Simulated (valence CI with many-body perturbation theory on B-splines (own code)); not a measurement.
## Energy levels of Db⁹⁸⁺

Method: configuration interaction combined with many-body perturbation theory (CI+MBPT): five valence electrons over a frozen Dirac-Fock core [He], a basis of 9 s, 9 p, 8 d, 6 f, 3 g, 1 h functions for each j, with the one-electron correlation potential Σ1 (screened to all orders), the two-electron term Σ2, the three-electron term Σ3, Breit, model QED; selected single and double excitations, second order for the rest (own B-spline code, finite nucleus).

No measured spectrum was set against this ion. As an estimate, large intervals hold to a few tenths of a per cent, small ones and those within an open d or f shell to about a per cent. Among the levels kept, up to 1500 cm⁻¹ of a level comes from second order outside the variational space, and about a tenth of that is noise between levels of different J, which matters for small intervals.

Levels 1 to 45 of 79, with energies above the lowest level, (2s^2 2p1/2^2 2p3/2) J=3/2. "Leading %" is the weight of the configuration and term that name the level; weights of strongly mixed levels are sums over their largest components and can fall short. In the jj column 3d3/2^4 stands for four electrons in 3d with j = 3/2. Lifetimes count E1, E2, E3, M1 and M2 decay at the calculated energies, and are blank where another channel may lead or the interval is too uncertain; long ones can be off by a factor of two.

| No. | Configuration | Term | J | E (eV) | Leading % | Lifetime | g | Leading jj |
| --- | --- | --- | --- | --- | --- | --- | --- | --- |
| 1 | 2s2.2p3 | 2P° | 3/2 | 0 | 50 |  | 1.263 | 2s^2 2p1/2^2 2p3/2 (100 %) |
| 2 | 2s2.2p3 | 4S° | 3/2 | 7789 | 56 | 261 fs | 1.401 | 2s^2 2p1/2 2p3/2^2 (100 %) |
| 3 | 2s2.2p3 | 2D° | 5/2 | 7804 | 100 | 1.35 ps | 1.116 | 2s^2 2p1/2 2p3/2^2 (100 %) |
| 4 | 2s2.2p3 | 2P° | 1/2 | 7905 | 100 | 490 fs | 0.547 | 2s^2 2p1/2 2p3/2^2 (100 %) |
| 5 | 2s.2p4 | 4P | 5/2 | 8399 | 68 | 7.50 fs | 1.388 | 2s 2p1/2^2 2p3/2^2 (100 %) |
| 6 | 2s.2p4 | 2S | 1/2 | 8580 | 66 | 2.29 fs | 1.900 | 2s 2p1/2^2 2p3/2^2 (100 %) |
| 7 | 2s.2p4 | 2P | 3/2 | 8583 | 55 | 1.17 fs | 1.133 | 2s 2p1/2^2 2p3/2^2 (100 %) |
| 8 | 2s2.2p3 | 2P° | 3/2 | 15739 | 50 | 92.7 fs | 1.255 | 2s^2 2p3/2^3 (99 %) |
| 9 | 2s.2p4 | 4P | 3/2 | 16253 | 87 | 2.35 fs | 1.562 | 2s 2p1/2 2p3/2^3 (100 %) |
| 10 | 2s.2p4 | 2D | 5/2 | 16293 | 68 | 2.39 fs | 1.239 | 2s 2p1/2 2p3/2^3 (100 %) |
| 11 | 2s.2p4 | 2D | 3/2 | 16426 | 58 | 998 as | 0.944 | 2s 2p1/2 2p3/2^3 (100 %) |
| 12 | 2s.2p4 | 2P | 1/2 | 16427 | 66 | 988 as | 1.296 | 2s 2p1/2 2p3/2^3 (100 %) |
| 13 | 2p5 | 2P° | 3/2 | 17101 | 99 | 798 as | 1.259 | 2p1/2^2 2p3/2^3 (99 %) |
| 14 | 2s2.2p2.3s | 4P | 1/2 | 17114 | 45 | 659 as | 1.958 | 2s^2 2p1/2^2 3s (100 %) |
| 15 | 2s2.2p2.3p | 2P° | 1/2 | 17300 | 48 | 43.2 fs | 0.617 | 2s^2 2p1/2^2 3p1/2 (100 %) |
| 16 | 2s2.2p2.3p | 2P° | 3/2 | 19611 | 36 | 12.4 fs | 1.302 | 2s^2 2p1/2^2 3p3/2 (100 %) |
| 17 | 2s2.2p2.3d | 2D | 3/2 | 19746 | 44 | 887 as | 0.766 | 2s^2 2p1/2^2 3d3/2 (100 %) |
| 18 | 2s2.2p2.3d | 2D | 5/2 | 20246 | 38 | 158 as | 1.170 | 2s^2 2p1/2^2 3d5/2 (100 %) |
| 19 | 2s.2p4 | 4P | 1/2 | 24291 | 43 | 1.16 fs | 1.868 | 2s 2p3/2^4 (100 %) |
| 20 | 2s2.2p2.3s | 4P | 3/2 | 24949 | 88 | 1.13 fs | 1.619 | 2s^2 2p1/2 2p3/2 3s (100 %) |
| 21 | 2p5 | 2P° | 1/2 | 24961 | 100 | 593 as | 0.547 | 2p1/2 2p3/2^4 (100 %) |
| 22 | 2s2.2p2.3s | 2D | 5/2 | 24963 | 66 | 1.00 fs | 1.257 | 2s^2 2p1/2 2p3/2 3s (100 %) |
| 23 | 2s2.2p2.3s | 2P | 1/2 | 24966 | 67 | 499 as | 1.262 | 2s^2 2p1/2 2p3/2 3s (100 %) |
| 24 | 2s2.2p2.3s | 2D | 3/2 | 24976 | 64 | 521 as | 0.897 | 2s^2 2p1/2 2p3/2 3s (100 %) |
| 25 | 2s2.2p2.3p | 4P° | 1/2 | 25127 | 50 | 58.2 fs | 1.705 | 2s^2 2p1/2 2p3/2 3p1/2 (100 %) |
| 26 | 2s2.2p2.3p | 4D° | 3/2 | 25131 | 53 | 53.2 fs | 1.081 | 2s^2 2p1/2 2p3/2 3p1/2 (100 %) |
| 27 | 2s2.2p2.3p | 2F° | 5/2 | 25138 | 51 | 48.1 fs | 0.991 | 2s^2 2p1/2 2p3/2 3p1/2 (100 %) |
| 28 | 2s2.2p2.3p | 2P° | 3/2 | 25235 | 43 | 27.9 fs | 1.258 | 2s^2 2p1/2 2p3/2 3p1/2 (99 %) |
| 29 | 2s.2p3.3s | 4P° | 5/2 | 25498 | 50 | 1.30 fs | 1.530 | 2s 2p1/2^2 2p3/2 3s (100 %) |
| 30 | 2s2.2p2.4s | 4P | 1/2 | 25520 | 45 | 874 as | 1.977 | 2s^2 2p1/2^2 4s (100 %) |
| 31 | 2s.2p3.3s | 2P° | 3/2 | 25550 | 35 | 554 as | 1.359 | 2s 2p1/2^2 2p3/2 3s (99 %) |
| 32 | 2s2.2p2.4p | 2P° | 1/2 | 25591 | 47 | 1.24 fs | 0.644 | 2s^2 2p1/2^2 4p1/2 (98 %) |
| 33 | 2s.2p3.3s | 2P° | 1/2 | 25663 | 43 | 465 as | 0.803 | 2s 2p1/2^2 2p3/2 3s (97 %) |
| 34 | 2s.2p3.3s | 2P° | 3/2 | 25682 | 41 | 780 as | 1.339 | 2s 2p1/2^2 2p3/2 3s (100 %) |
| 35 | 2s.2p3.3p | 2D | 5/2 | 25693 | 27 | 376 as | 1.264 | 2s 2p1/2^2 2p3/2 3p1/2 (100 %) |
| 36 | 2s.2p3.3p | 4P | 3/2 | 25699 | 30 | 947 as | 1.587 | 2s 2p1/2^2 2p3/2 3p1/2 (100 %) |
| 37 | 2s.2p3.3p | 2D | 3/2 | 25844 | 37 | 449 as | 0.934 | 2s 2p1/2^2 2p3/2 3p1/2 (100 %) |
| 38 | 2s.2p3.3p | 2P | 1/2 | 25844 | 37 | 322 as | 1.251 | 2s 2p1/2^2 2p3/2 3p1/2 (100 %) |
| 39 | 2s2.2p2.4p | 2P° | 3/2 | 26547 | 37 | 5.31 fs | 1.316 | 2s^2 2p1/2^2 4p3/2 (100 %) |
| 40 | 2s2.2p2.4d | 2D | 3/2 | 26599 | 44 | 1.15 fs | 0.781 | 2s^2 2p1/2^2 4d3/2 (100 %) |
| 41 | 2s2.2p2.4d | 2D | 5/2 | 26812 | 38 | 380 as | 1.183 | 2s^2 2p1/2^2 4d5/2 (100 %) |
| 42 | 2s2.2p2.4f | 2F° | 5/2 | 26833 | 43 | 707 as | 0.840 | 2s^2 2p1/2^2 4f5/2 (100 %) |
| 43 | 2s2.2p2.4f | 2F° | 7/2 | 26929 | 38 | 732 as | 1.127 | 2s^2 2p1/2^2 4f7/2 (100 %) |
| 44 | 2s2.2p2.3p | 4D° | 5/2 | 27430 | 50 | 12.0 fs | 1.383 | 2s^2 2p1/2 2p3/2 3p3/2 (100 %) |
| 45 | 2s2.2p2.3p | 2P° | 1/2 | 27434 | 38 | 11.7 fs | 1.535 | 2s^2 2p1/2 2p3/2 3p3/2 (100 %) |

The ionisation energy to 2s2.2p2 3P_0 of the next ion comes out as 35334 eV (NIST: 35300 ± 500 eV (theoretical)). All 79 levels together are meant to be complete up to 28535 eV.

Cost: the run behind this took 2.8 min on one thread of Arm Neoverse V1. The host was shared with other jobs, which can slow a run.
